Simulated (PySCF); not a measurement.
Q: Give a PBE0-D3(BJ)/def2-SVP geometry of MoO2(OMe)2, `C[O][Mo](=[O])(=[O])[O]C`. (Singlet state.)

A: 
```
atom  x, y, z in Å
Mo1    0.491   -0.011    0.405
O2     0.550    0.055    2.082
O3     2.080   -0.083   -0.128
O4    -0.336    1.502   -0.263
C5    -0.262    2.898   -0.214
H6    -0.331    3.259    0.826
H7    -1.101    3.318   -0.790
H8     0.683    3.255   -0.657
O9    -0.433   -1.509   -0.154
C10   -0.340   -2.900   -0.249
H11    0.605   -3.201   -0.732
H12   -1.180   -3.272   -0.855
H13   -0.394   -3.363    0.750
```

Any rigid rotation of these coordinates is as good. Atoms count from 1 in this order. O4 (oxygen bonded to C and Mo) is bent (angle 141.3°). The 4 Mo–O bonds span 1.678 Å (Mo1–O3) to 1.849 Å (Mo1–O4), a spread of 0.171 Å. Mo1 (molybdenum bonded to 4 O) is tetrahedral (angles from 106.6° to 110.6°).

Bonds between heavy atoms (Å): Mo1–O2 1.679, Mo1–O3 1.678, Mo1–O4 1.849, Mo1–O9 1.847, O4–C5 1.398, O9–C10 1.398.

Level of theory: PySCF 2.14.0, PBE0-D3(BJ)/def2-SVP geometry optimisation, gas phase, def2 core potentials past Kr.

Whether it is a minimum is left open (no frequencies). Torsions: O2–Mo1–O4–C5 54°, O2–Mo1–O9–C10 -72°.

On an Arm Neoverse V1 with one thread, no GPU (shared host), this took 2.8 min and 0.55 GiB of memory at its peak. This is the geometry optimisation.
